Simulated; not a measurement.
Someone proposes this structure and relaxes it. CH7NSi (intended: SMILES NC[SiH3]), positions of N1 and Si3 exchanged; pre-relaxed with PBE/def2-TZVP. The geometry shown is the pre-relaxed one.

```xyz
10

N     -1.2695    -0.1838     0.2065
C      0.1360    -0.4700    -0.3490
Si     1.2352     0.9195     0.5218
H      2.5197     0.1202     0.6831
H      1.6267     1.7535    -0.6936
H      0.0443    -0.4932    -1.4426
H      0.4026    -1.4706     0.0148
H     -1.9048    -0.9961     0.2737
H     -1.7264     0.5458    -0.3573
H     -1.0639     0.2748     1.1425
```
Charge 0, spin multiplicity 1.

Problem. Does this structure survive relaxation with frozen-core MP2/def2-TZVP, restricted, and what comes out?

Solution. After 11 energy evaluations the energy has fallen by 0.55 kcal/mol and it keeps the bonding that the shown geometry already has, which is not the intended one, SMILES [NH3+]C[SiH2-]. The end point (C1): minimum.

Final geometry:
Bond lengths (Å): N1–C2 1.525, N1–H8 1.022, N1–H9 1.021, N1–H10 1.037, C2–Si3 1.974, C2–H6 1.090, C2–H7 1.090, Si3–H4 1.505, Si3–H5 1.510; angles (°): C2–N1–H8 116.0, C2–N1–H9 109.2, C2–N1–H10 104.4, H8–N1–H9 109.1, H8–N1–H10 112.5, H9–N1–H10 105.1, N1–C2–Si3 103.4, N1–C2–H6 106.3, N1–C2–H7 105.6, Si3–C2–H6 120.0, Si3–C2–H7 110.9, H6–C2–H7 109.3, C2–Si3–H4 97.5, C2–Si3–H5 98.7, H4–Si3–H5 98.7.

Another start of this set ends 51.7 kcal/mol lower at this level (the intended structure, SMILES NC[SiH3]; C1). Bonds are judged by distance (1.2 times the sum of covalent radii, 1.32 for bridging hydrogen, 1.5 where pieces are held stiffly; atoms across a flat four-ring of two O, N, S or halogen bridges, and doubly bridged s-block atoms, are not joined).
